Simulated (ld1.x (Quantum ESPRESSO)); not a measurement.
## Transferability test, PAW potential for V

```json
{
 "Element": "V",
 "Generator": "ld1.x (Quantum ESPRESSO) 7.5",
 "Type": "PAW",
 "Functional": "PBE",
 "Relativity": "scalar-relativistic",
 "Frozen core": "[Ne]",
 "Valence charge": "13",
 "Reference configuration": "3s2 3p6 3d3 4s2 4p0",
 "Partial waves": "3s (bound): rcut 1.25, rcutus 1.35 bohr; 4s (bound): rcut 1.25, rcutus 1.35 bohr; 3p (bound): rcut 1.40, rcutus 1.50 bohr; 4p (bound, empty): rcut 1.40, rcutus 1.50 bohr; 3d (bound): rcut 1.95, rcutus 2.10 bohr; 3d channel at 0.6 Ry: rcut 1.95, rcutus 2.10 bohr",
 "Local potential": "all-electron potential smoothed inside 1.05 bohr (lloc = -1)",
 "Core correction": "Bessel-smoothed model core, default radius (core density twice the valence density)",
 "Augmentation charge": "BESSEL, radius 1.30 bohr"
}
```

Energies are relative to the spin-unpolarised reference configuration 3s2 3p6 3d3 4s2 4p0; without spin polarisation the order of configurations can differ from experiment.

Its overlap operator is not positive definite in a basis up to 400 Ry (lowest eigenvalue p -0.17), so the file is unfit for use: the generalised eigenproblem breaks down once the basis is large enough, and its test numbers describe a broken file.

| valence configuration | charge | ΔE all-electron (eV) | error AE − PS (meV) |
| --- | --- | --- | --- |
| 3s2 3p6 3d3 4s1 4p0 | +1 | 7.735 | -0.5 |
| 3s2 3p6 3d3 4s0 4p0 | +2 | 22.031 | -0.7 |
| 3s2 3p6 3d2 4s0 4p0 | +3 | 50.928 | -1.0 |
| 3s2 3p6 3d2 4s2 4p0 | +1 | 10.974 | +5.2 |
| 3s2 3p6 3d3 4s0 4p1 | +1 | 11.840 | -0.2 |
| 3s2 3p5 3d3 4s2 4p0 | +1 | 50.947 | -18 |
| 3s2 3p6 3d3 4s0 4p2 | 0 | 6.855 | +0.1 |

Levels in the configuration 3s2 3p6 3d3 4s1 4p0:

```tsv
level	all-electron (eV)	pseudo (eV)
3s	-77.835	-77.830
3p	-51.650	-51.647
3d	-12.633	-12.629
4s	-10.900	-10.900
```

The ghost test of this file was not conclusive.

The run behind this took 2.1 s of wall time on one thread (processor not recorded).
